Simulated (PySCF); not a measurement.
**Dipole moment and polarisability of `C=C[C@@H](Cl)[SiH2][SiH2]O`**

Species: C3H9ClOSi2.
Cartesian coordinates in Å at the GFN2-xTB level; atoms count from 1:
```xyz
16
C3H9ClOSi2 angstrom
C     -3.0599    0.7891   -0.2640
C     -2.2333   -0.1995    0.0322
C     -0.9791   -0.0318    0.7896
Cl    -0.8571   -1.3020    2.0614
Si     0.5787   -0.2637   -0.3215
Si     2.4788   -0.1449    0.9709
O      3.5817    0.0236   -0.2171
H     -3.9400    0.6342   -0.8631
H     -2.8803    1.7962    0.0752
H     -2.4309   -1.2045   -0.3138
H     -0.9707    0.9217    1.3183
H      0.3688   -1.5544   -0.9950
H      0.4276    0.7581   -1.3736
H      2.8173   -1.3238    1.7784
H      2.5754    1.0021    1.8883
H      4.5154    0.1088   -0.0425
```

Level: B3LYP/def2-SVPD (PySCF), static field, nuclei fixed, core orbitals frozen in the response. The polarisability tensor in these axes (au):

```
x   134.26  -8.45  10.24
y    -8.45  98.67  -8.96
z    10.24  -8.96 104.05
```

**Question.** Give the principal values, the mean and the anisotropy Δα = √{½[(α1 − α2)² + (α2 − α3)² + (α1 − α3)²]}.

**Answer.** Principal values 91.99, 104.77 and 140.22 au; mean 112.33 au = 16.64 Å³ = 18.52 × 10⁻⁴⁰ C²·m²/J; Δα = 43.28 au (39 % of the mean).

**Question.** What is the dipole moment, and where does it point?

**Answer.** (1.03, 1.24, -0.41) D, 1.66 D in size, pointing from the negative to the positive side. Measured along this direction, the outermost atoms are H10 at the negative end and H16 at the positive end.

**Question.** Refractivity n − 1 of an ideal gas of it at 298.15 K and 1 atm, from the electronic α?

**Answer.** N = p/kT = 2.4615 × 10¹⁹ cm⁻³, so n − 1 = 2π × N × 16.64 × 10⁻²⁴ cm³ = 2574 × 10⁻⁶ at long wavelengths, for an ideal gas.

**Question.** In TDDFT the mean static polarisability is Σ f/ω² over all singlet excitations (ω in hartree). How much of it do the 8 lowest give? Their energies (eV) and oscillator strengths: 5.56, 0.0062; 5.84, 0.1291; 6.26, 0.0059; 6.35, 0.0032; 6.49, 0.0298; 6.51, 0.1139; 6.56, 0.0415; 6.73, 0.0326.

**Answer.** They add up to 6.88 au, 6.1 % of the 112.33 au; the largest single term is 2.80 au, from the state at 5.84 eV. Terms in order: 0.15, 2.80, 0.11, 0.06, 0.52, 1.99, 0.71, 0.53 au. Higher excitations give the rest. The strengths listed sum to 0.362.

**Question.** Find the Langevin capture rate constant for NH4+ (18.034 u) meeting this molecule (151.988 u), k = 2.342 × 10⁻⁹ cm³/s × √(α in Å³ / reduced mass in u).

**Answer.** The reduced mass is 16.12 u, so k = 2.38 × 10⁻⁹ cm³/s. The formula leaves out the permanent dipole, which adds to the capture rate.

**Question.** Give the eigenvalues of the traceless quadrupole moment Θ = ½Σq(3rr − r²1), origin at the centre of nuclear charge.

**Answer.** -12.37, -1.41, 13.77 D·Å. The values depend on the origin, since the dipole doesn't vanish. The electronic extent ⟨r²⟩ about the same centre is 1835 bohr², a root-mean-square distance of 2.53 Å for the 80 electrons.

The structure is a single GFN2-xTB conformer in the gas phase; no vibrational or solvent corrections.

These values come from a run that also computed excited states. Time: 59 s wall (grids of density and orbitals included); peak memory 0.89 GiB. Hardware: an Arm Neoverse V1 with one thread (shared host).
